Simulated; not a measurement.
Consider the ligand exchange at the Hf–S bond: `C[S][Hf]([OH])([F])[Cl]` + NH₃ → `[NH2][Hf]([OH])([F])[Cl]` + CH₃SH.

Isolated molecules relaxed with PBE0-D4/def2-TZVP; ΔE leaves out vibrations. CCSD(T)/CBS is the MP2 limit (def2-TZVPP, def2-QZVPP) plus CCSD(T) − MP2 in def2-TZVPP, frozen cores. This one scheme is used for every species. Functionals use def2-TZVPP. def2 core potentials past Kr. For Hf outer-core shells are correlated without core-valence functions, which leaves a few kJ/mol of doubt a bond. One conformer a species, not always the lowest.

(1) Is it downhill or uphill in electronic energy at CCSD(T)/CBS, and by how much? (An estimate is asked.)

(2) What do these levels give: r2SCAN-D4, PBE0-D4, ωB97X-V, ωB97M-V, r2SCAN, HF/def2-TZVPP, CCSD/def2-TZVPP, CCSD(T)/def2-TZVPP, HF/def2-QZVPP, MP2/def2-QZVPP, SCS-MP2/def2-QZVPP, CCSD/CBS(def2)? (An estimate is asked.)

Largest T1 diagnostic among the species: 0.015.

Answers

(1) The calculation gave: Uphill: ΔE = +17.9 kJ/mol.

(2) Computed: r2SCAN-D4 19.6, PBE0-D4 19.7, ωB97X-V 11.8, ωB97M-V 13.1, r2SCAN 18.5, HF/def2-TZVPP 5.8, CCSD/def2-TZVPP 11.9, CCSD(T)/def2-TZVPP 16.4, HF/def2-QZVPP 5.6, MP2/def2-QZVPP 21.3, SCS-MP2/def2-QZVPP 15.7, CCSD/CBS(def2) 13.4 kJ/mol.

The D4 term adds +5.4 kJ/mol with B3LYP and +3.3 kJ/mol with PBE0; it sums over pairs of atoms, weighted by their polarisabilities, and B3LYP, whose exchange is more repulsive, gets the larger term. In def2-TZVPP, CCSD(T) changes the Hartree–Fock value by +10.5 kJ/mol (the triples alone add +4.4 kJ/mol) and MP2 changes it by +14.7 kJ/mol.

B3LYP here is the variant with VWN-RPA as its local correlation; programs differ in this.

Wall-clock times of runs on species here (4 to 10 atoms): B97M-V/def2-TZVPP single point (3 runs), 0.9 to 8.5 s each on 2 to 4 threads; PBE0-D4/def2-TZVP relaxation (4 runs), 2.4 to 80 s each on 2 to 4 threads, plus one NVIDIA H100 GPU for one of the runs. They ran on various AMD EPYC, Arm Neoverse and Intel Xeon processors. The hosts and some GPUs were shared, and the program was a development build.
